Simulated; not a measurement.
Species: Hs. Configuration: [Rn] 5f14 6d7 7s1 (not the ground configuration).

Calculated with a radial shooting solver on a logarithmic mesh with Libxc functionals: scalar-relativistic Kohn-Sham, r2SCAN, spin-unpolarised, spherical densities, finite nucleus; meta-GGA in the generalised Kohn-Sham scheme; Fermi nuclear charge, rms radius 5.97 fm (estimated from 0.836 A^(1/3) + 0.57 fm).

Energy parts (eV):
| part | energy |
|---|---|
| total | -1157311.48 |
| kinetic | 1486501.82 |
| electron-nucleus | -3044022.13 |
| Hartree | 417518.68 |
| exchange-correlation | -17309.85 |

Orbitals (lengths in bohr, moments of r in powers of bohr; <r^-3> diverges for s and p1/2; r(max) is where P^2 peaks):
orbital	occ.	eigenvalue (eV)	r(max)	<r^2>	<r^-3>
1s	2	-174299.9	0.005801	0.0001598	-
2s	2	-34894.34	0.03681	0.002333	-
2p	6	-26881.77	0.03346	0.002341	97510
3s	2	-9268.393	0.1059	0.01509	-
3p	6	-7113.148	0.1132	0.01763	25300
3d	10	-5696.558	0.09364	0.01499	2336
4s	2	-2595.020	0.2348	0.06765	-
4p	6	-1895.051	0.2595	0.08376	7230
4d	10	-1352.960	0.2621	0.09044	626.9
4f	14	-835.0132	0.2222	0.08291	146.3
5s	2	-643.0505	0.4718	0.2674	-
5p	6	-414.6778	0.5351	0.3528	1970
5d	10	-220.8223	0.5902	0.4598	149.2
6s	2	-104.9013	0.9556	1.184	-
6p	6	-47.1068	1.162	1.902	348.0
5f	14	-42.3040	0.6684	0.7561	23.41
7s	1	-7.3200	2.379	9.040	-
6d	7	-4.4425	1.600	5.448	11.72

The highest occupied level is 6d at -4.443 eV. Summed over all electrons, <r^2> = 81.80 bohr^2, which gives a Langevin (diamagnetic) susceptibility term of -64.8 x 10^-6 cm^3/mol.

Time and hardware: the run behind this took 0.21 s on one thread (processor not recorded).
